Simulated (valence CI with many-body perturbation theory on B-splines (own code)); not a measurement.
The numbers below are computed, except where a source is named.
## Hyperfine factors and g values of Fm²⁸⁺

Method: valence CI with perturbative core correlation (CI+MBPT): four valence electrons over a frozen Dirac-Fock core [Xe] 4f14, a basis of 9 s, 9 p, 10 d, 8 f, 5 g, 3 h, 1 i functions for each j, with the one-electron correlation potential Σ1, the two-electron term Σ2, the three-electron term Σ3, Breit, model QED; selected CI, second order for the rest (own B-spline code, finite nucleus).

No measured spectrum was set against this ion. As an estimate, large intervals hold to a few tenths of a per cent, small ones and those within an open d or f shell to about a per cent. Only levels of the ground parity were solved; by the run's estimate the other parity begins above the list, which can be wrong where configurations are misplaced.

A/g_I is the dipole constant over the nuclear g factor μ/I (μ in nuclear magnetons, uniformly magnetised nucleus), B/Q the quadrupole constant per barn. Both hold the static response of the core; the bare values leave it out. Large factors of s and p1/2 electrons are usually good to 5 to 10 %; those of open d and f shells near neutrality can be off by tens of per cent, and small factors of p3/2, d and f electrons come from cancelling terms and can be off by a factor of two or in sign, in half-filled shells by more. B is blank for J = 1/2, where it vanishes, and for nearly pure S terms. Energies count from the lowest level. Levels with J = 0 are left out.

Levels are named by their leading jj configuration (3d3/2^4 stands for four electrons in 3d with j = 3/2), which in mixed levels can hold well under half, so a name can repeat and another be missing. Letters in brackets count levels of one name in rising energy.

| Level | E (cm⁻¹) | g | A/g_I (MHz) | A/g_I bare | B/Q (MHz/b) | B/Q bare |
| --- | --- | --- | --- | --- | --- | --- |
| (5d3/2^3 5d5/2) J=1 | 132600 | 1.498 | -5060 | -2020 | 3720 | 3280 |
| (5d3/2^3 5d5/2) J=4 | 159970 | 1.066 | 11000 | 11900 | -483 | -1020 |
| (5d3/2^3 5d5/2) J=2 | 163860 | 1.205 | 6160 | 7820 | 13700 | 12500 |
| (5d3/2^3 5d5/2) J=3 | 170670 | 1.119 | 9400 | 10600 | 10600 | 9420 |
| (5d3/2^2 5d5/2^2) J=2 [a] | 285020 | 1.298 | 693 | 2410 | 7670 | 7050 |
| (5d3/2^2 5d5/2^2) J=4 [a] | 292070 | 1.148 | 8050 | 9370 | -6450 | -6240 |
| (5d3/2^2 5d5/2^2) J=3 [a] | 294140 | 1.186 | 5960 | 7350 | 1990 | 1770 |
| (5d3/2^2 5d5/2^2) J=5 | 304480 | 1.087 | 9780 | 10700 | 10700 | 9540 |
| (5d3/2^2 5d5/2^2) J=1 | 312170 | 1.069 | 11800 | 12900 | 2050 | 1770 |
| (5d3/2^2 5d5/2^2) J=6 | 312560 | 1.074 | 10500 | 11400 | 13500 | 12000 |
| (5d3/2^2 5d5/2^2) J=3 [b] | 319450 | 1.067 | 11400 | 12400 | 2610 | 2360 |
| (5d3/2^2 5d5/2^2) J=4 [b] | 322330 | 1.036 | 11600 | 12300 | -2620 | -2190 |
| (5d3/2^2 5d5/2^2) J=2 [b] | 324230 | 1.078 | 10300 | 11200 | 6290 | 5700 |
| (5d3/2^2 5d5/2^2) J=2 [c] | 350270 | 0.980 | 14500 | 15100 | -2540 | -2450 |
| (5d3/2^2 5d5/2^2) J=4 [c] | 359620 | 1.186 | 6670 | 8190 | 21100 | 19200 |
| (5d3/2^2 5d5/2^2) J=2 [d] | 384380 | 1.112 | 9820 | 11000 | -7720 | -6870 |
| (5d3/2 5d5/2^3) J=4 [a] | 444800 | 1.174 | 6240 | 7520 | -13300 | -12300 |
| (5d3/2 5d5/2^3) J=3 [a] | 446580 | 1.212 | 4110 | 5440 | 2370 | 2390 |
| (5d3/2 5d5/2^3) J=1 [a] | 456760 | 1.016 | 10200 | 10200 | 4600 | 3990 |
| (5d3/2 5d5/2^3) J=5 | 461170 | 1.142 | 7970 | 9180 | -8470 | -7820 |
| (5d3/2 5d5/2^3) J=6 | 463810 | 1.087 | 9660 | 10500 | 17200 | 16000 |
| (5d3/2 5d5/2^3) J=2 [a] | 476070 | 1.064 | 11200 | 12100 | 9710 | 8540 |
| (5d3/2 5d5/2^3) J=3 [b] | 480760 | 1.090 | 9670 | 10600 | 3530 | 3590 |
| (5d3/2 5d5/2^3) J=1 [b] | 508320 | 1.408 | -960 | 1820 | -8550 | -7630 |
| (5d3/2 5d5/2^3) J=3 [c] | 509560 | 1.061 | 10800 | 11600 | 16800 | 15000 |
| (5d3/2 5d5/2^3) J=4 [b] | 512670 | 1.053 | 11000 | 11700 | 16700 | 15500 |
| (5d3/2 5d5/2^3) J=2 [b] | 518470 | 1.123 | 8800 | 9940 | -22500 | -20400 |
| (5d5/2^4) J=4 | 618170 | 1.170 | 6240 | 7470 | -14200 | -12700 |
| (5d5/2^4) J=2 | 636890 | 1.122 | 7010 | 7790 | 10300 | 9180 |

Timing: the calculation behind this took 2.5 min on one thread of Arm Neoverse V2. The host was shared, so the time is rough.
